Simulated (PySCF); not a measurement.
**One change at a time: excitation energies**

The calculation used PySCF, TDDFT B3LYP/def2-SVPD, vertical, gas phase, core orbitals frozen in the response. Geometries: GFN2-xTB; one conformer of each isolated species. Triplets are in the Tamm–Dancoff approximation. 'Strongest' means the level of largest summed f among the lowest 8 singlets; it needn't be the same kind of state in each.

Parent: `[SiH2]([SiH3])[SiH2]P`, with lowest singlet excitation energy 5.55 eV, HOMO–LUMO gap 6.39 eV, lowest triplet energy 5.22 eV, LUMO energy -0.81 eV, energy of the strongest computed level 6.78 eV. Its spectrum: 223 nm (f 0.006); 206 nm (f 0.031); 199 nm (f 0.004); 194 nm (f 0.083); 191 nm (f 0.025).

Shifts from the parent:

```tsv
change	SMILES	Δ S1 (eV)	Δ gap (eV)	Δ T1 (eV)	Δ LUMO (eV)	Δ strongest (eV)
H on Si replaced by SCH3	CS[Si@@H]([SiH3])[SiH2]P	-1.08	-1.00	-0.97	-0.30	-0.79
H on Si replaced by C2H5	CC[Si@H]([SiH3])[SiH2]P	-0.02	-0.04	+0.04	+0.08	-0.30
H on Si replaced by NHSiH3	[SiH3]N[Si@@H]([SiH3])[SiH2]P	-0.75	-0.69	-0.80	-0.25	-0.91
```

**Question.** Predict the same shifts for this change: H on Si replaced by CH2F (`FC[Si@H]([SiH3])[SiH2]P`).

**Answer.** Δ lowest singlet excitation energy -0.13 eV, Δ HOMO–LUMO gap -0.15 eV, Δ lowest triplet energy -0.19 eV, Δ LUMO energy -0.21 eV, Δ energy of the strongest computed level -0.09 eV. Spectrum: 228 nm (f 0.070); 213 nm (f 0.004); 202 nm (f 0.049); 194 nm (f 0.020); 192 nm (f 0.019). S1 falls most with H on Si replaced by SCH3 (-1.08 eV); all changes lower it. S1 is simply the lowest singlet of each species and needn't be the same kind of state throughout. Over these 4 changes the shifts of S1 and of the HOMO–LUMO gap correlate with r = 1.00.

Timing: 5 timed runs behind this (TDDFT B3LYP/def2-SVPD; inputs of 13 to 19 atoms) took 31 to 95 s of wall time each (median 88 s), on one thread of Arm Neoverse N1. The hosts were shared, so the times are rough.
